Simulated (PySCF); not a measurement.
Gas-phase reaction: 3 H + 4 H₃SiOCH₃ ⇌ Si(OH)₃OCH₃ + 3 SiH₄ + 3 CH₃

Computed with PySCF and rigid-rotor harmonic-oscillator thermochemistry at 1 bar. † marks an energy on the PBE0/def2-TZVP geometry and frequencies; other levels use their own. CCSD(T) freezes the core. Open shells (unrestricted): H (multiplicity 2), CH₃ (multiplicity 2); the rest are closed-shell singlets. No R ln 2 is added for the mirror-image form of Si(OH)₃OCH₃. Si(OH)₃OCH₃: computed as isolated molecules; such fragments, hydroxides, amides, oligomers or adducts are transient or little studied in the gas. CCSD(T) isn't extrapolated to the basis-set limit. The harmonic model lacks anharmonicity and excited electronic states, which grow with temperature; levels with a mode under 35 cm⁻¹ are left out. Internal rotation in H₃SiOCH₃, Si(OH)₃OCH₃ is treated as a harmonic vibration of one conformer, which makes the entropy rough.

```tsv
level	ΔE electronic, kJ	ΔH°(298 K), kJ	ΔS°(298 K), J/K	ΔG°(1800 K), kJ
BLYP/def2-TZVP†	-441	-434	38	-475
CCSD(T)/def2-SVP†	-394	-386	38	-428
HF/def2-TZVP†	-456	-449	38	-491
PBE/def2-SVP	-338	-330	50	-393
PBE0/def2-TZVP	-410	-402	38	-444
LDA/def2-TZVP†	-336	-329	38	-371
ωB97M-V/def2-TZVP†	-410	-403	38	-445
ωB97X-V/def2-TZVP†	-390	-383	38	-425
```
ΔH° is lowest at HF/def2-TZVP† and highest at LDA/def2-TZVP†. No reference value is set beside these.
